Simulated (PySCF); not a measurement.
Species: C6HF5.
Numbering: `[F:1][c:2]1[cH:3][c:4]([F:5])[c:6]([F:7])[c:8]([F:9])[c:10]1[F:11]` (hydrogens: H12 on C3)

The geometry is computed with GFN2-xTB (gas phase).

(1) What internal coordinates does the optimisation give?

Results:

(1) 
| bond | length (pm) | order |
| --- | --- | --- |
| F1–C2, C4–F5 | 133.3 | single |
| C2–C3, C3–C4 | 138.3 | aromatic |
| C6–F7, C10–F11 | 133.3 | single |
| C6–C8, C8–C10 | 139.3 | aromatic |
| C8–F9 | 133.1 | single |
| C2–C10, C4–C6 | 139.3 | aromatic |
| C3–H12 | 107.8 | single |

Bonds in one row agree within 1 pm and their mean is given. Orders are formal, as drawn. A selection of angles:
| angle | degrees |
| --- | --- |
| F1–C2–C3 | 119.4 |
| F1–C2–C10 | 119.6 |
| C3–C2–C10 | 121.0 |
| C2–C3–C4 | 119.2 |
| C2–C3–H12 | 120.4 |
| C4–C6–F7 | 120.7 |
| C4–C6–C8 | 119.3 |
| F7–C6–C8 | 120.0 |
| C6–C8–F9 | 119.9 |
| C6–C8–C10 | 120.2 |

The 6-membered ring C2–C3–C4–C6–C8–C10 has internal angles of 119.2° to 121.0° (sum 720°, against 720° for a flat polygon); it is planar, 0.00 Å rms from its mean plane, widest ring torsion 0°. All 5 C–F bonds measure 1.331 to 1.333 Å. The 11 heavy atoms lie in one plane (0.001 Å rms).

Point group: C2v (every atom within 0.08 Å of its image). Whether it is a minimum is left open (no frequencies).

Run time: the B3LYP/pcJ-1 indirect spin-spin coupling run behind this (12 atoms in its input) took 1.8 min of wall time on one thread (processor not recorded).
